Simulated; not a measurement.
Ionisation ladder of boron, from B I to B V. Each ion is in the ground configuration listed by NIST, and IE = E(next ion) - E(this ion), with E = 0 for the bare nucleus. Calculated with a radial shooting solver on a logarithmic mesh with Libxc functionals: Dirac Kohn-Sham, BLYP, spin-unpolarised, spherical densities, finite nucleus; open shells fill j = l - 1/2 first; Fermi nuclear charge, rms radius 2.406 fm.

| species | configuration | E (hartree) | IE, Delta-SCF (eV) | -e(HOMO) (eV) | HOMO | <r> HOMO (bohr) | IE, NIST (eV) | kind | error (eV) |
|---|---|---|---|---|---|---|---|---|---|
| B I | [He] 2s2 2p1 | -24.64478 | 8.175 | 3.538 | 2p1/2 | 2.31 | 8.298 | exp. | -0.123 |
| B II | [He] 2s2 | -24.34436 | 25.350 | 19.404 | 2s1/2 | 1.78 | 25.155 | exp. | +0.195 |
| B III | [He] 2s1 | -23.41276 | 37.708 | 31.460 | 2s1/2 | 1.64 | 37.931 | exp. | -0.222 |
| B IV | [He] | -22.02701 | 266.08 | 231.91 | 1s1/2 | 0.326 | 259.37 | theory | +6.7 |
| B V | 1s1 | -12.24858 | 333.30 | 300.77 | 1s1/2 | 0.305 | 340.23 | theory | -6.9 |

Reference values: NIST Atomic Spectra Database (exp. = measured, semi-emp. = semi-empirical, theory = theoretical value adopted there). The ionisation energy per charge of the ion left behind rises most, in proportion, at B IV ([He]), from 12.569 to 66.521 eV. Against the entries that are not theoretical the mean signed error is -0.4 % and the largest -1.5 %. Spin polarisation and multiplet splitting are left out, so open shells lie too high by an amount that depends on their filling.

Beside tabulated values, note that spin-unpolarised runs miss the spin-polarisation part of the exchange energy of open shells.

Time and hardware: 5 timed runs behind this took 0.03 to 4.2 s of wall time each (median 0.05 s), on one thread (processor not recorded).
